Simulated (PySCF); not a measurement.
[Lu(OCH3)2]+: from a saddle point downhill

PySCF 2.14.0, RKS PBE0, Lu lcecp-1-SVP with ECP60, O def2-SVP, C def2-SVP, H def2-SVP; non-relativistic Hamiltonian with scalar-relativistic core potentials where named; density fitting; no spin-orbit coupling. Relaxed within the symmetry of its start, the geometry (C2v) is

```xyz
11

Lu    0.0000    0.0000   -0.3985
O     1.6168    0.0000    0.6267
C     2.6286    0.0000    1.6001
H     3.6170    0.0000    1.1153
H     2.5488    0.8940    2.2377
H     2.5488   -0.8940    2.2377
O    -1.6168    0.0000    0.6267
C    -2.6286    0.0000    1.6001
H    -3.6170    0.0000    1.1153
H    -2.5488   -0.8940    2.2377
H    -2.5488    0.8940    2.2377
```

and its lowest harmonic modes are -42, -42, 58, 169, 189, 226 cm⁻¹ (negative: unstable). It was moved along the lowest mode and relaxed again, within the group C2 that the move left.

Task: Where does it end, and how much lower?

Result: In C2, 0.000 eV lower, after 3 steps:
```xyz
11

Lu    0.0000    0.0000   -0.3991
O     1.6167   -0.0072    0.6265
C     2.6283   -0.0090    1.6002
H     3.5976    0.2305    1.1364
H     2.4153    0.7382    2.3803
H     2.7010   -1.0001    2.0742
O    -1.6167    0.0072    0.6265
C    -2.6283    0.0090    1.6002
H    -3.5976   -0.2305    1.1364
H    -2.4153   -0.7382    2.3803
H    -2.7010    1.0001    2.0742
```

Task: How do the contacts change?

Result: 
```json
{"contact": "Lu1–O2 (OCH3)", "saddle (Å)": "1.914", "end (Å)": "1.915"}
{"contact": "Lu1–O7 (OCH3)", "saddle (Å)": "1.914", "end (Å)": "1.915"}
```


Task: Is the end a minimum?

Result: Probably not: 2 of the modes stay unstable (below −25 cm⁻¹), though so soft as to be near the noise; lowest modes -38, -38, 58, 169, 190, 227 cm⁻¹.

An lcecp potential fixes the number of 4f electrons, so in runs with it no electron can move into or out of that shell.

State: singlet in the valence, with the 4f electrons in the core potential.

Run times: 4 timed runs behind this (inputs of 11 atoms) took 20 s to 2.8 min of wall time each, on 2 threads of Arm Neoverse V2. The hosts were shared, so the times are rough.
